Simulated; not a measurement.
Reactions of CH7NOSSi (`CS[SiH](N)O`).

Gas-phase electronic energies from the program, PBE0-D4/def2-TZVP geometries. CCSD(T)/CBS is the MP2 limit (def2-TZVPP, def2-QZVPP) plus CCSD(T) − MP2 in def2-TZVPP, frozen cores. This one scheme is used for every species. Functionals use def2-TZVPP. def2 core potentials past Kr. For Sn outer-core shells are correlated without core-valence functions, which leaves a few kJ/mol of doubt a bond. Each species was taken in one conformer, which may not be the lowest.

```json
{"reaction": "`CS[SiH](N)O` + `N[SiH](F)S` → `N[Si@H](F)S[Si@@H](N)O` + CH₃SH", "PBE0-D4 (kJ/mol)": "-20"}
{"reaction": "`CS[SiH](N)O` + `C1CNC1` → `CN1CCC1` + `N[SiH](O)S`", "PBE0-D4 (kJ/mol)": "-4"}
{"reaction": "`CS[SiH](N)O` + `N[SiH](S)Cl` → `N[Si@H](Cl)[Si@@H](N)O` + `CSS`", "PBE0-D4 (kJ/mol)": "155"}
{"reaction": "`CS[SiH](N)O` + H₂S → `N[SiH](O)S` + CH₃SH", "PBE0-D4 (kJ/mol)": "-1"}
{"reaction": "`CS[SiH](N)O` + `C[O][Sn]([CH3])([F])[SH]` → `C[O][Sn]([CH3])([F])[S]C` + `N[SiH](O)S`", "PBE0-D4 (kJ/mol)": "5"}
{"reaction": "`CS[SiH](N)O` + `N[SiH](S)Cl` → `CS[SiH](N)Cl` + `N[SiH](O)S`", "PBE0-D4 (kJ/mol)": "-1"}
{"reaction": "`CS[SiH](N)O` + `BB` → `CS[SiH2]O` + `BBN`", "PBE0-D4 (kJ/mol)": "-66"}
{"reaction": "`CS[SiH](N)O` + `N[Si@H](Cl)O[Si@@H](N)O` → `N[Si@H](O)O[Si@@H](N)O` + `CS[SiH](N)Cl`", "PBE0-D4 (kJ/mol)": "-9"}
{"reaction": "`CS[SiH](N)O` + `N[SiH](O)Cl` → `N[Si@H](Cl)O[Si@@H](N)O` + CH₃SH", "PBE0-D4 (kJ/mol)": "-60"}
{"reaction": "`CS[SiH](N)O` + `F[SiH2]O[SiH2]Cl` → `CS[SiH](N)F` + `O[SiH2]O[SiH2]Cl`", "PBE0-D4 (kJ/mol)": "-9"}
```

(1) Give the CCSD(T)/CBS values in the same order. (Estimate.)

Largest T1 diagnostic: 0.013, for `C[O][Sn]([CH3])([F])[SH]`.

Results:

(1) Computed: -16, -3, 167, 0, 3, -1, -61, -9, -70, -7 kJ/mol.

Wall times of runs on species here (3 to 16 atoms): PBE0-D4/def2-TZVPP single point (23 runs), 0.25 to 14 s each on 2 to 4 threads, plus one NVIDIA H100 GPU for 6 of the runs; PBE0-D4/def2-TZVP vibrational analysis (15 runs), 2.9 s to 4.2 min each on 2 to 4 threads, plus one NVIDIA H100 GPU for one of the runs. They ran on various AMD EPYC, Arm Neoverse and Intel Xeon processors (where recorded). Some hosts and some GPUs were shared, and the program was a development build.
